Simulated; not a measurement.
Values are calculated unless marked as measured or tabulated.
Species: No18+. Configuration: [Hg] 5f4 (the NIST ground configuration). Code: a radial shooting solver on a logarithmic mesh with Libxc functionals. Model: scalar-relativistic Kohn-Sham, exchange-only PBE, spin-unpolarised, spherical densities, finite nucleus; Fermi nuclear charge, rms radius 5.9 fm (estimated from 0.836 A^(1/3) + 0.57 fm).

Local quantities along the radius. ELF = 1/(1 + alpha^2) is the electron localisation function; alpha = (tau - tau_W)/tau_unif compares the Pauli kinetic energy density with that of the uniform gas; -r V(r) is the screened charge that the Kohn-Sham potential presents (atomic units). tau is taken from the large components.

r (bohr)	ELF	alpha	-r V(r)
0.0008839	1.000	0.01797	101.4
0.001188	1.000	0.02174	101.1
0.001598	0.999	0.02742	100.8
0.002131	0.999	0.03614	100.4
0.002865	0.997	0.05129	99.84
0.003821	0.994	0.07822	99.14
0.005138	0.982	0.1338	98.19
0.006908	0.938	0.2570	96.98
0.009213	0.781	0.5298	95.48
0.01239	0.472	1.057	93.52
0.01665	0.335	1.408	91.07
0.02221	0.487	1.027	88.16
0.02986	0.714	0.6334	84.51
0.04015	0.717	0.6285	80.10
0.05355	0.455	1.094	75.03
0.072	0.386	1.260	69.05
0.09603	0.658	0.7215	62.61
0.1291	0.612	0.7970	55.39
0.1736	0.320	1.456	47.84
0.2315	0.622	0.7791	40.69
0.3113	0.662	0.7151	33.91
0.4185	0.307	1.503	28.27
0.5582	0.573	0.8638	24.10
0.7504	0.627	0.7715	21.05
1.009	0.391	1.248	19.38
1.346	0.161	2.283	18.69
1.809	0.014	8.329	18.47
2.413	0.000	106.6	18.14

On this mesh the ELF has minima near r = 0.017, 0.062, 0.17, 0.42 bohr, which separate the shells, and maxima near 0.034 (0.75), 0.11 (0.70), 0.27 (0.71), 0.65 (0.67).

The run behind this took 0.16 s of wall time on one thread of Arm Neoverse V2. The host was shared, so the time is rough.
